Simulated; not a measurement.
Consider the substitution at a C–Si bond: `[SiH3]C1=NC1` + H₂S → `SC1=NC1` + SiH₄.

Calculated with an electronic-structure code (gas phase, PBE0-D4/def2-TZVP geometries, no zero-point term in ΔE). CBS: MP2 limit from def2 TZ/QZ plus the TZ coupled-cluster correction, frozen cores. This one scheme is used for every species. Functionals use def2-TZVPP. Each species was taken in one conformer, which may not be the lowest.

`[SiH3]C1=NC1`:

Cartesian coordinates in Å:
```
Si -0.374 0.869 -1.194
C -0.197 -0.153 0.349
N -0.855 -0.555 1.340
C 0.585 -0.982 1.264
H 0.607 1.979 -1.116
H -0.052 -0.001 -2.351
H -1.757 1.390 -1.292
H 1.269 -0.521 1.970
H 0.773 -2.026 1.030
```

H₂S:

Cartesian coordinates in Å:
```
S -0.526 0.139 0.297
H 0.460 -0.742 0.518
H 0.065 0.603 -0.814
```

`SC1=NC1`:

Z-matrix (Å, degrees):
```
C
C 1 1.440
N 1 1.523 2 49.9
H 1 1.087 2 120.2 3 -101.1
H 1 1.087 2 120.2 3 101.0
S 2 1.710 1 151.7 3 -180.0
H 6 1.342 2 95.2 1 -0.0
```

SiH₄:

```xyz
5

Si    0.000    0.000    0.000
H     0.659    0.867    1.009
H    -1.337    0.554   -0.330
H    -0.154   -1.371    0.550
H     0.832   -0.050   -1.229
```

| level | ΔE (kcal/mol) |
| --- | --- |
| revPBE | 5.2 |
| r2SCAN0 | 6.7 |
| CCSD/def2-SVP | 8.0 |
| CCSD(T)/def2-SVP | 7.2 |

**Question.** What does CCSD(T)/CBS give? (An estimate is asked.)

**Answer.** The program gave: +8.9 kcal/mol. The listed levels differ from it by -3.7, -2.2, -0.9, -1.7 kcal/mol.

Largest T1 diagnostic among the species: 0.013.

From r2SCAN to r2SCAN0 (25 % exact exchange), in def2-TZVPP and without D4, ΔE moves by +0.9 kcal/mol. Leaving LDA and LC-ωPBE aside and taking each functional with its dispersion term where it has one, the values, not all of them listed here, spread over 3.4 kcal/mol, from revPBE-D4 to ωB97M-V. LDA lies −0.8 kcal/mol from PBE without D4. At CCSD(T), def2-SVP lies −1.7 kcal/mol from the extrapolated value and def2-TZVPP −0.4 kcal/mol.

CCSD(T)/CBS has its own doubt, a few kJ/mol and more with outer-core shells, so smaller differences from it don't rank the levels.

Wall times of runs on species here (3 to 9 atoms): CCSD(T)/def2-SVP single point (4 runs), 0.15 to 2.2 s each; PBE0-D4/def2-TZVPP single point (4 runs), 0.25 to 2 s each; LC-wPBE/def2-TZVPP single point (2 runs), 1.7 to 1.9 s each; B97M-V/def2-TZVPP single point (4 runs), 0.55 to 5.5 s each; PBE0-D4/def2-TZVP relaxation (4 runs), 0.6 to 18 s each; PBE0-D4/def2-TZVP vibrational analysis (4 runs), 2.9 to 68 s each. They ran on 2 threads of AMD EPYC 7B13 or Intel Xeon 6975P-C (where recorded). Some hosts were shared with other jobs. The program was a development build.
